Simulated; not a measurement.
```xyz
15

C     1.228    1.490   -0.753
C     0.092    1.122    0.196
Si   -0.199   -0.711    0.374
N    -1.526   -0.923    1.420
N    -0.517   -1.615   -1.033
Cl    1.601   -1.515    1.053
H     1.339    2.573   -0.846
H     1.050    1.089   -1.755
H     2.180    1.086   -0.403
H    -0.852    1.562   -0.149
H     0.278    1.542    1.191
H    -1.860   -1.853    1.618
H    -1.659   -0.309    2.207
H    -1.376   -1.511   -1.545
H     0.221   -2.026   -1.577
```

Charge 0, multiplicity 1.

List the r2SCAN/def2-TZVPP orbital energies in eV. (Best estimate.)

Computed: Occupied: -2752.58, -1791.65, -384.76, -384.69, -272.75, -272.63, -253.99, -192.51, -192.39, -192.39, -141.91, -96.85, -96.77, -96.73, -22.57, -21.89, -20.67, -19.59, -15.93, -13.25, -12.67, -12.47, -11.25, -10.85, -10.47, -9.74, -9.22, -8.61, -8.19, -7.82, -7.28, -6.55, -6.32. Lowest empty: 0.70, 1.19, 1.63, 1.95, 2.48, 2.51, 2.77, 3.01.
